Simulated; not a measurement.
Process, species as SMILES: [Li][OH] (LiOH) -> [Li][OH] (LiOH) as triplet, charge 0
All structures are relaxed separately with B3LYP-D3(BJ); no conformer search. The spin state of an ion or metal species was assumed, not searched.

Property: adiabatic triplet-singlet gap (0 K, with B3LYP-D3(BJ) harmonic zero-point energies), in kJ/mol. Conventions: valence correlation only, UHF/UKS for unpaired electrons, spin-orbit terms neglected. Non-relativistic. CBS marks a two-point X^-3 extrapolation of the correlation energy; Hartree-Fock from the larger set.

```csv
level,program,adiabatic triplet-singlet gap (kJ/mol)
HF/def2-SVPD,unnamed code,246.6
r2SCAN-D4/def2-TZVPD,unnamed code + dftd4,377.3
PBE0/def2-QZVPP,unnamed code,372.1
BHLYP-D3(BJ)/def2-TZVPD,unnamed code + dftd3,360.8
```

Predict the CCSD(T)/CBS(def2-TZVPPD,def2-QZVPPD) result.

402.3 kJ/mol
